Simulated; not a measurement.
Values are calculated unless marked as measured or tabulated.
All-electron atom: Md79+ in [Ar] 3d4.

Code: a radial shooting solver on a logarithmic mesh with Libxc functionals. Model: scalar-relativistic Kohn-Sham, exchange-only LDA, spin-polarised, spherical densities, point nucleus; open shells are filled with parallel spins first (spin-orbit coupling, left out, can overturn this in heavy ions).

Energy parts (Ry):
part                    energy
total              -56433.9306
kinetic             72797.2243
electron-nucleus  -134464.8115
Hartree              5808.0461
exchange             -574.3895

Orbitals (lengths in bohr, moments of r in powers of bohr; <r^-3> diverges for s and p1/2):
| orbital | occ. | eigenvalue (Ry) | <r^-3> | <r^2> | <1/r> | <r> |
|---|---|---|---|---|---|---|
| 1s up | 1 | -11265.91 | - | 0.0001977 | 148.0 | 0.01177 |
| 1s down | 1 | -11265.84 | - | 0.0001977 | 148.0 | 0.01177 |
| 2s up | 1 | -2571.912 | - | 0.002891 | 35.05 | 0.04919 |
| 2s down | 1 | -2569.871 | - | 0.002888 | 35.07 | 0.04916 |
| 2p up | 3 | -2149.633 | 72320 | 0.002735 | 27.40 | 0.04721 |
| 2p down | 3 | -2147.760 | 72450 | 0.002731 | 27.42 | 0.04717 |
| 3s up | 1 | -979.2727 | - | 0.01735 | 13.33 | 0.1231 |
| 3s down | 1 | -976.5071 | - | 0.01738 | 13.31 | 0.1232 |
| 3p up | 3 | -860.6940 | 20320 | 0.01890 | 11.22 | 0.1277 |
| 3p down | 3 | -858.0785 | 20240 | 0.01894 | 11.20 | 0.1278 |
| 3d up | 4 | -784.8855 | 2093 | 0.01531 | 10.28 | 0.1151 |
| 3d down | 0 | -781.6893 | 2088 | 0.01536 | 10.27 | 0.1153 |
| 4s up | 0 | -503.6033 | - | 0.06302 | 6.743 | 0.2364 |
| 4s down | 0 | -502.5257 | - | 0.06322 | 6.729 | 0.2367 |
| 4p up | 0 | -457.2447 | 7978 | 0.06981 | 5.930 | 0.2479 |
| 4p down | 0 | -456.2521 | 7944 | 0.07005 | 5.918 | 0.2483 |

The highest occupied level is 3d up at -10678.9 eV. The density falls to 0.001 e/bohr^3 at r = 0.43 bohr. Summed over all electrons, <r^2> = 0.2321 bohr^2, which gives a Langevin (diamagnetic) susceptibility term of -0.184 x 10^-6 cm^3/mol. Spin moment in Bohr magnetons: 4. For comparison, the ionisation energy in NIST's Atomic Spectra Database is 10930 eV (theoretical). In exact Kohn-Sham theory the highest level is minus the ionisation energy, but local and semilocal functionals leave it too shallow, through self-interaction and a potential that decays too fast; potentials with the right tail come closer.

Time and hardware: the run behind this took 0.14 s (wall time) on one thread (processor not recorded).
